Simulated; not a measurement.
Ir I, 77 electrons, occupied as [Xe] 4f14 5d7 6s2 (the NIST ground configuration).

Method: scalar-relativistic Kohn-Sham, r2SCAN, spin-unpolarised, spherical densities, finite nucleus; meta-GGA in the generalised Kohn-Sham scheme; Fermi nuclear charge, rms radius 5.4032 fm; computed with a radial shooting solver on a logarithmic mesh with Libxc functionals.

Energy parts (Ry):
part                       energy
total                 -35652.1564
kinetic                39622.1636
electron-nucleus      -88456.0376
Hartree                13874.8759
exchange-correlation    -693.1582

Orbitals (lengths in bohr, moments of r in powers of bohr; <r^-3> diverges for s and p1/2):
| orbital | occ. | eigenvalue (Ry) | <1/r> | <r^-3> |
|---|---|---|---|---|
| 1s | 2 | -5600.504 | 92.15 | - |
| 2s | 2 | -981.7574 | 21.61 | - |
| 2p | 6 | -852.8204 | 19.36 | 23050 |
| 3s | 2 | -230.4129 | 8.018 | - |
| 3p | 6 | -192.5370 | 7.346 | 5234 |
| 3d | 10 | -150.7377 | 6.916 | 657.1 |
| 4s | 2 | -49.61476 | 3.414 | - |
| 4p | 6 | -37.13839 | 3.094 | 1236 |
| 4d | 10 | -21.72783 | 2.765 | 135.0 |
| 5s | 2 | -7.35820 | 1.371 | - |
| 4f | 14 | -4.63199 | 2.316 | 24.96 |
| 5p | 6 | -4.13508 | 1.163 | 195.9 |
| 5d | 7 | -0.53984 | 0.7754 | 10.82 |
| 6s | 2 | -0.48054 | 0.4410 | - |

The highest occupied level is 6s at -6.538 eV. The density falls to 0.001 e/bohr^3 at r = 4.52 bohr. Summed over all electrons, <r^2> = 64.79 bohr^2, which gives a Langevin (diamagnetic) susceptibility term of -51.3 x 10^-6 cm^3/mol. The electron density at the nucleus is 1.947e+06 e/bohr^3 (large components only).

Cost: the calculation behind this needed 0.17 s of wall time on one thread (processor not recorded).
